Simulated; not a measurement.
**Relative stability**

The two ends of one reaction step of CH₈BNO, closed shell (PBE0-D4/def2-TZVP).

A:

```tsv
atom	x (Å)	y (Å)	z (Å)
B1	-1.0563	1.2374	0.0982
N2	-0.5015	0.0667	0.5905
C3	-0.6396	-1.2648	0.0353
H4	-0.8717	2.2563	0.6986
H5	-1.6842	1.1959	-0.9209
H6	1.5071	0.4168	-0.3092
O7	2.4080	0.0851	-0.3986
H8	0.0055	0.0897	1.4635
H9	-1.1904	-1.2003	-0.9028
H10	0.3376	-1.7124	-0.1632
H11	-1.1899	-1.9210	0.7154
H12	2.8756	0.7508	-0.9066
```

B:

```
12
angstrom
B 0.1282 1.2437 -0.0868
N -0.0039 -0.1716 0.7789
C -0.3959 -1.3396 -0.0169
H 0.3890 2.0536 0.7883
H -0.9814 1.3942 -0.5766
H 0.9097 -0.3257 1.1972
O 1.2035 1.0285 -1.0167
H -0.6570 -0.0128 1.5399
H 0.3199 -1.4448 -0.8304
H -0.4148 -2.2539 0.5789
H -1.3824 -1.1526 -0.4394
H 0.8851 0.9809 -1.9162
```

Basis: def2-TZVPP; cores frozen in the correlated methods. B3LYP uses VWN-RPA correlation.

(1) Which structure is lower at CCSD(T), and by how much? (Judge from chemistry; the value comes from the calculation.)

No T1 diagnostic of these runs exceeds 0.012.

Results:

(1) Computed: B, by 10.68 kcal/mol (electronic energy, against the other). By their contacts, A is a complex of CH₆BN ([BH2][NH][CH3]) + H₂O and B is CH₈BNO ([CH3][NH2][BH2][OH]).

All methods give the same order:

```
      method  E(B) − E(A) (kcal/mol)
       SPW92                  -16.36
      PBE-D4                  -10.43
     BLYP-D4                   -7.39
   r2SCAN-D4                  -11.41
      B97M-V                  -10.98
     PBE0-D4                  -11.52
    B3LYP-D4                   -8.59
  r2SCAN0-D4                  -12.08
    BHLYP-D4                   -9.76
CAM-B3LYP-D4                  -10.07
     wB97X-V                  -11.11
     wB97M-V                  -10.56
      B2PLYP                   -8.98
    PBE-QIDH                  -12.28
  RPA on PBE                  -10.04
          HF                   -6.47
         MP2                  -11.03
        CCSD                  -10.35
     CCSD(T)                  -10.68
```

Labels in which every atom is bracketed show which atoms are joined, not bond orders.

For scale, one of the runs: CCSD(T)/def2-TZVPP, 236 basis functions, launched by `dft run in.yaml --threads 4 --pin off --events-out ev --progress --plain --max-ram 9574MiB`. Hardware: 4 CPU threads of an Intel Xeon, shared host. Wall time 110 s; peak host memory 4.6 GiB.
